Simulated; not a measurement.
Worked example: AuCl + C2H9FSi2 → AuF + C2H9ClSi2

Gas-phase species: AuCl (gold monochloride), singlet; C2H9FSi2 `C[SiH2][SiH](C)F`, singlet; AuF, singlet; C2H9ClSi2 `C[SiH2][SiH](C)Cl`, singlet. The partners trade Cl for F: Au–Cl and Si–F bonds give way to Au–F and Si–Cl.

Shapes, held fixed at every level: PBE0-D4/def2-TZVP. Flexible molecules stand in one conformer, not always the lowest. Programs: an electronic-structure code. Electronic energies: no zero-point or thermal term.

At CCSD(T)/def2-TZVPP; 1 Eh = 2625.50 kJ/mol:

| species | energy (Eh) |
| --- | --- |
| AuCl | -595.120519 |
| C2H9FSi2 | -759.411153 |
| AuF | -235.081290 |
| C2H9ClSi2 | -1119.386641 |

**Question.** Work out ΔE of the reaction at this level.

**Answer.** 
1. Products less reactants: (-235.081290) + (-1119.386641) − [(-595.120519) + (-759.411153)] = 0.063741 Eh = +167.4 kJ/mol.

Other levels give +157.6 (r2SCAN-D4/def2-TZVPP) to +183.6 kJ/mol (HF/def2-TZVPP). No measured value is set beside it here. For atoms past krypton def2 sets carry core potentials with scalar relativity. Outer-core shells of Au are correlated, in sets that cover them unevenly.

Timing: 19 timed runs behind this (inputs of 2 to 14 atoms) took 0.7 s to 4.3 min of wall time each (median 2.9 s), on 2 to 4 threads of AMD EPYC 7R13 or AMD EPYC 9R45 (where recorded), plus one NVIDIA H100 GPU for 4 of the runs. Some hosts and some GPUs were shared with other jobs. The program was a development build.
